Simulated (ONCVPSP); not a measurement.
# aluminium (Al): excitation energies, all-electron against ONCV

```
Element                 : Al
Generator               : ONCVPSP 4.0.1
Type                    : optimised norm-conserving Vanderbilt (ONCV)
Functional              : PBE
Relativity              : scalar-relativistic
Frozen core             : [He]
Valence charge          : 11
Reference configuration : 2s2 2p6 3s2 3p1
Partial waves           : 2s+3s: rc 1.25 bohr, ncon 3, nbas 7, qcut 7.6 1/bohr, 2 projectors; 2p+3p: rc 1.10 bohr, ncon 4, nbas 9, qcut 9.9 1/bohr, 3 projectors, debl 1.9 Ha; d scattering state at 0.26 Ha: rc 1.35 bohr, ncon 3, nbas 6, qcut 8 1/bohr, 3 projectors, debl 1.9 Ha
Local potential         : polynomial inside 0.70 bohr (lpopt 5, dvloc0 2 Ha)
Core correction         : polynomial model core, fcfact 0.25
```

Energies are relative to the spin-unpolarised reference configuration 2s2 2p6 3s2 3p1; without spin polarisation the order of configurations can differ from experiment. Not all tests gave a result: 1 of 4 tests not solved or not reliable.

```csv
valence configuration,charge,ΔE all-electron (eV),error AE − PS (meV)
2s2 2p6 3s2 3p0,+1,5.761,+0.3
2s2 2p6 3s1 3p0,+2,24.987,-0.7
2s2 2p6 3s1 3p1,+1,11.571,-1.1
```

Levels in the configuration 2s2 2p6 3s1 3p0:

```tsv
level	all-electron (eV)	pseudo (eV)
2s	-128.768	-128.799
2p	-90.261	-90.227
3s	-23.748	-23.750
```

Cost: the ONCVPSP run behind this took 3.6 s (wall time) on one thread (processor not recorded).
